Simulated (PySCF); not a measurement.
PySCF job for In(F)(OH)2(NH3) (FH5InNO2), SMILES N.[OH][In]([OH])[F] (of its parts, which are bonded in the computed structure), neutral, multiplicity 1, PBE-D3(BJ)/def2-SVP. Geometry optimised at PBE-D3(BJ)/def2-SVP. The structure was generated by enumeration; whether it is a known compound was not checked. The def2 effective core potentials stand for the cores of In; spin–orbit coupling is left out. The values are those of a single conformer.

```python
import numpy as np
from pyscf import gto, scf, dft, df
from pyscf.hessian import thermo

mol = gto.M(
    atom='''
    In   -0.05405699    0.09524506    0.18465709
    F     1.80717328    0.70031765   -0.28697089
    O    -0.23198896   -1.55867909    1.34402644
    H    -0.69266161   -1.32339330    2.17175816
    O    -1.49010019    1.51434774   -0.05209169
    H    -1.02606799    2.36269355   -0.19648599
    N     0.15569167   -1.11512757   -1.79186142
    H    -0.46490777   -0.88773771   -2.57834002
    H     0.13554329   -2.13017780   -1.62832828
    H     1.11919818   -0.83070735   -2.02651113
    ''',
    basis='def2-SVP',
    ecp={'In': 'def2-svp'},
    charge=0,
    spin=0,
    max_memory=1600,
    verbose=3,
)
mf = dft.RKS(mol, xc='pbe').density_fit(auxbasis='def2-universal-jkfit')
mf.disp = 'd3bj'
mf.grids.level = 3
mf.conv_tol = 1e-11
mf.max_cycle = 100
mf.kernel()

# [left out here: the lines that compute and print the analytic Hessian (its translational invariance restored by hand, since the grid's response is missing), thermochemistry and intensities]
```

It prints:

```
converged SCF energy = -497.704348253078

WARN: DFTD3 does not support analytical Hessian, using finite difference


WARN: Mole.unit (angstrom) is changed to Bohr

Mode                                 0                   1                   2
Irrep
Freq [cm^-1]                       46.6098             66.1473             99.4041
Reduced mass [au]                   3.5236              4.2512              3.0770
Force const [Dyne/A]                0.0045              0.0110              0.0179
Char temp [K]                      67.0611             95.1712            143.0204
Normal mode                   x     y     z       x     y     z       x     y     z
       0  In                -0.01 -0.02  0.01   -0.02  0.00 -0.01   -0.02 -0.02  0.02
       1   F                -0.01 -0.06 -0.07   -0.02 -0.02 -0.07   -0.04  0.04 -0.01
       2   O                 0.02  0.06  0.11   -0.00 -0.02 -0.04    0.06 -0.04 -0.01
       3   H                -0.22  0.07 -0.02    0.09 -0.02  0.02    0.44 -0.01  0.19
       4   O                 0.01 -0.00 -0.01    0.03  0.07  0.12    0.10  0.08 -0.10
       5   H                 0.02 -0.00  0.01    0.06  0.03  0.02    0.19  0.03 -0.07
       6   N                 0.07  0.11 -0.07    0.13 -0.06  0.05   -0.01  0.02  0.00
       7   H                 0.11  0.19 -0.08    0.21 -0.17 -0.05   -0.01  0.04  0.01
       8   H                 0.13  0.08 -0.22    0.19 -0.05  0.12    0.05  0.01 -0.05
       9   H                 0.07  0.22  0.06    0.14  0.01  0.16   -0.02  0.09  0.02
Mode                                 3                   4                   5
Irrep
Freq [cm^-1]                      112.6914            140.6401            152.4339
Reduced mass [au]                   9.6401              2.6646              2.2627
Force const [Dyne/A]                0.0721              0.0311              0.0310
Char temp [K]                     162.1379            202.3498            219.3184
Normal mode                   x     y     z       x     y     z       x     y     z
       0  In                -0.02  0.02 -0.01    0.01  0.01  0.02    0.00  0.01  0.03
       1   F                 0.05 -0.13  0.06    0.02 -0.05 -0.08   -0.02 -0.02 -0.08
       2   O                 0.14 -0.01 -0.02   -0.10 -0.02 -0.05    0.03 -0.06 -0.07
       3   H                 0.14 -0.08 -0.00    0.47  0.08  0.23   -0.49 -0.26 -0.31
       4   O                -0.04 -0.01 -0.02   -0.06 -0.07 -0.04    0.01 -0.00 -0.08
       5   H                -0.07  0.02  0.04   -0.13 -0.05 -0.12    0.01  0.01 -0.02
       6   N                -0.00  0.01  0.01    0.02  0.04  0.02    0.00 -0.01  0.03
       7   H                 0.07  0.02 -0.05    0.05  0.08  0.01   -0.01 -0.06  0.02
       8   H                -0.06  0.02  0.04    0.03  0.04 -0.04    0.04  0.00  0.08
       9   H                 0.03 -0.04  0.09    0.03  0.08  0.08   -0.01  0.02  0.03
Mode                                 6                   7                   8
Irrep
Freq [cm^-1]                      190.5236            229.7721            326.7769
Reduced mass [au]                   1.0437              1.0813              4.0543
Force const [Dyne/A]                0.0223              0.0336              0.2551
Char temp [K]                     274.1210            330.5909            470.1592
Normal mode                   x     y     z       x     y     z       x     y     z
       0  In                -0.00  0.00 -0.00    0.00 -0.00 -0.01   -0.00 -0.02 -0.03
       1   F                 0.02 -0.03  0.02   -0.00  0.01 -0.02    0.02  0.01 -0.00
       2   O                -0.01  0.01  0.00   -0.02  0.00  0.01    0.00 -0.00  0.00
       3   H                 0.03  0.02  0.02    0.05  0.03  0.04   -0.08 -0.03 -0.04
       4   O                -0.00 -0.00 -0.01   -0.00 -0.01 -0.04    0.01 -0.01  0.01
       5   H                -0.01  0.02  0.12   -0.02  0.17  0.93    0.01 -0.03 -0.14
       6   N                -0.00  0.02 -0.00    0.00 -0.00  0.04   -0.02  0.12  0.18
       7   H                -0.34 -0.42  0.14    0.05  0.06  0.02   -0.04  0.13  0.21
       8   H                 0.54  0.03  0.16   -0.04 -0.01  0.00   -0.04  0.12  0.21
       9   H                -0.20  0.43 -0.30    0.03 -0.02  0.10   -0.02  0.11  0.18
Mode                                 9                  10                  11
Irrep
Freq [cm^-1]                      530.1691            532.8770            546.6911
Reduced mass [au]                   2.0773              2.5284              3.0564
Force const [Dyne/A]                0.3440              0.4230              0.5382
Char temp [K]                     762.7953            766.6914            786.5667
Normal mode                   x     y     z       x     y     z       x     y     z
       0  In                -0.01 -0.00 -0.00   -0.01 -0.00  0.00   -0.02 -0.00  0.01
       1   F                 0.10  0.02 -0.02    0.13  0.06 -0.03    0.08  0.03 -0.00
       2   O                 0.00 -0.06  0.03   -0.01 -0.07  0.06    0.01  0.09 -0.07
       3   H                -0.03 -0.07  0.02   -0.02 -0.00  0.03   -0.02  0.02 -0.07
       4   O                -0.08  0.08 -0.00   -0.03  0.02 -0.01    0.08 -0.09  0.02
       5   H                -0.03  0.05 -0.03   -0.01  0.02 -0.01    0.00 -0.05  0.00
       6   N                 0.03 -0.06  0.03   -0.05  0.03 -0.04   -0.05 -0.05  0.01
       7   H                -0.19  0.31  0.30    0.19 -0.29 -0.32    0.08  0.06 -0.05
       8   H                 0.06 -0.13 -0.42   -0.01  0.08  0.30    0.16 -0.10 -0.30
       9   H                -0.05  0.07 -0.11    0.02 -0.00  0.18   -0.06  0.24  0.28
Mode                                12                  13                  14
Irrep
Freq [cm^-1]                      579.4349            585.2810            821.6025
Reduced mass [au]                   2.1338              5.7327              1.0773
Force const [Dyne/A]                0.4221              1.1570              0.4285
Char temp [K]                     833.6778            842.0891           1182.1031
Normal mode                   x     y     z       x     y     z       x     y     z
       0  In                -0.03  0.01  0.00   -0.00 -0.03  0.02    0.00 -0.00 -0.01
       1   F                 0.06  0.01 -0.03    0.04  0.01 -0.02   -0.00  0.00  0.00
       2   O                 0.00 -0.02  0.02    0.02  0.14 -0.10   -0.02  0.05  0.02
       3   H                 0.01 -0.01  0.02    0.03  0.05 -0.07    0.04 -0.90  0.31
       4   O                 0.09 -0.09  0.01   -0.07  0.07 -0.01    0.01  0.00  0.00
       5   H                 0.06 -0.07  0.05    0.01  0.03  0.02   -0.09  0.05 -0.00
       6   N                 0.07  0.02 -0.01    0.03  0.02 -0.01   -0.00  0.00 -0.01
       7   H                -0.20  0.07  0.22   -0.05 -0.05  0.03    0.01 -0.01 -0.02
       8   H                -0.20  0.06  0.17   -0.11  0.06  0.20   -0.01  0.01  0.02
       9   H                 0.05 -0.28 -0.42    0.04 -0.16 -0.17    0.00  0.00  0.01
Mode                                15                  16                  17
Irrep
Freq [cm^-1]                      834.8449           1067.6689           1555.0933
Reduced mass [au]                   1.0760              1.2072              1.0575
Force const [Dyne/A]                0.4418              0.8108              1.5068
Char temp [K]                    1201.1559           1536.1378           2237.4331
Normal mode                   x     y     z       x     y     z       x     y     z
       0  In                -0.00 -0.01  0.00    0.00  0.00  0.00   -0.00 -0.00  0.00
       1   F                -0.00  0.00 -0.00   -0.00  0.00  0.00    0.00 -0.00 -0.00
       2   O                 0.01 -0.01 -0.00   -0.00 -0.00 -0.00   -0.00  0.00  0.00
       3   H                -0.00  0.10 -0.03    0.00  0.02 -0.00    0.00  0.00  0.00
       4   O                 0.06  0.02 -0.00   -0.00 -0.00  0.00    0.00 -0.00  0.00
       5   H                -0.83  0.46 -0.09    0.01 -0.01  0.00   -0.00  0.00 -0.00
       6   N                 0.01  0.00 -0.00    0.03 -0.06 -0.09   -0.05 -0.04 -0.00
       7   H                -0.02  0.00  0.02   -0.28  0.30  0.29    0.33  0.60 -0.11
       8   H                -0.02  0.00  0.02   -0.17  0.07  0.48    0.49  0.02  0.37
       9   H                 0.00 -0.01 -0.02    0.02  0.34  0.43   -0.09 -0.10 -0.27
Mode                                18                  19                  20
Irrep
Freq [cm^-1]                     1580.6867           3373.3805           3505.3710
Reduced mass [au]                   1.0607              1.0282              1.0906
Force const [Dyne/A]                1.5615              6.8937              7.8953
Char temp [K]                    2274.2562           4853.5435           5043.4484
Normal mode                   x     y     z       x     y     z       x     y     z
       0  In                -0.00  0.00 -0.00    0.00  0.00  0.00   -0.00  0.00  0.00
       1   F                -0.00  0.00 -0.00   -0.00 -0.00  0.00   -0.00 -0.00  0.00
       2   O                -0.00 -0.00 -0.00   -0.00  0.00 -0.00   -0.00 -0.00 -0.00
       3   H                -0.00  0.00 -0.00    0.00  0.00 -0.00   -0.00  0.00  0.00
       4   O                 0.00  0.00  0.00    0.00 -0.00 -0.00   -0.00 -0.00  0.00
       5   H                -0.00  0.00  0.00   -0.00 -0.00 -0.00    0.00  0.00  0.00
       6   N                -0.03  0.04 -0.04   -0.02  0.01  0.03   -0.06 -0.05 -0.00
       7   H                -0.32 -0.03  0.19   -0.30  0.12 -0.35    0.24 -0.10  0.30
       8   H                 0.49  0.01 -0.07   -0.02 -0.49  0.10    0.00  0.56 -0.10
       9   H                 0.26 -0.58  0.39    0.66  0.20 -0.15    0.61  0.17 -0.16
Mode                                21                  22                  23
Irrep
Freq [cm^-1]                     3537.1293           3696.9655           3718.8290
Reduced mass [au]                   1.0932              1.0668              1.0669
Force const [Dyne/A]                8.0582              8.5902              8.6937
Char temp [K]                    5089.1415           5319.1102           5350.5669
Normal mode                   x     y     z       x     y     z       x     y     z
       0  In                -0.00  0.00  0.00   -0.00 -0.00 -0.00    0.00 -0.00 -0.00
       1   F                -0.00  0.00  0.00   -0.00  0.00  0.00   -0.00 -0.00  0.00
       2   O                -0.00  0.00  0.00   -0.00  0.00  0.00    0.03 -0.01 -0.05
       3   H                 0.00 -0.00 -0.00    0.00 -0.00 -0.01   -0.45  0.22  0.82
       4   O                -0.00 -0.00 -0.00   -0.03 -0.05  0.01   -0.00 -0.00  0.00
       5   H                 0.00  0.00  0.00    0.44  0.85 -0.14    0.01  0.01 -0.00
       6   N                -0.04  0.05 -0.05   -0.00  0.00  0.00   -0.00  0.00  0.00
       7   H                 0.45 -0.16  0.56   -0.00  0.00 -0.00    0.00  0.00  0.00
       8   H                -0.02 -0.59  0.09   -0.00 -0.00  0.00    0.00 -0.00  0.00
       9   H                 0.06  0.03 -0.03    0.00 -0.00 -0.00   -0.00 -0.00 -0.00
temperature 298.1500 [K]
pressure 101325.00 [Pa]
Rotational constants [GHz] 2.65623 2.51217 2.09693
Symmetry number 1
Zero-point energy (ZPE) 0.06340 [Eh]   166466.490 [J/mol]
                           tot       elec      trans        rot        vib
Entropy [J/mol/K]       413.996      0.000    173.843    115.193    124.960
Cv [J/mol/K]            126.217      0.000     12.472     12.472    101.274
Cp [J/mol/K]            134.531      0.000     20.786     12.472    101.274
Internal energy [J/mol]                      3718.434   3718.434 184792.621
Internal energy [Eh]   -497.63113  -497.70435
Enthalpy [J/mol]                             6197.391   3718.434 184792.621
Enthalpy [Eh]          -497.63019
Gibbs free energy [J/mol]                  -45633.940 -30626.421 147535.915
Gibbs free energy [Eh] -497.67720
mode   freq/cm-1   IR/(km/mol)
   1       46.61         5.960
   2       66.15         7.145
   3       99.40        23.644
   4      112.69        16.498
   5      140.64        82.647
   6      152.43        37.843
   7      190.52         1.101
   8      229.77        75.783
   9      326.78        18.928
  10      530.17        21.656
  11      532.88         9.432
  12      546.69        23.550
  13      579.43        72.202
  14      585.28       101.544
  15      821.60        66.224
  16      834.84        72.958
  17     1067.67       162.876
  18     1555.09        24.523
  19     1580.69        18.584
  20     3373.38        15.753
  21     3505.37        55.633
  22     3537.13        44.219
  23     3696.97        32.478
  24     3718.83        33.327
max |gradient| / (hartree/bohr): 0.00013817175718947624
APT charges: [ 1.5373 -0.6516 -0.6978  0.2106 -0.6901  0.2007 -0.5027  0.1845  0.1905
  0.2186]
```

The calculation finished and met its thresholds.

Cost: very roughly 100 core-seconds.
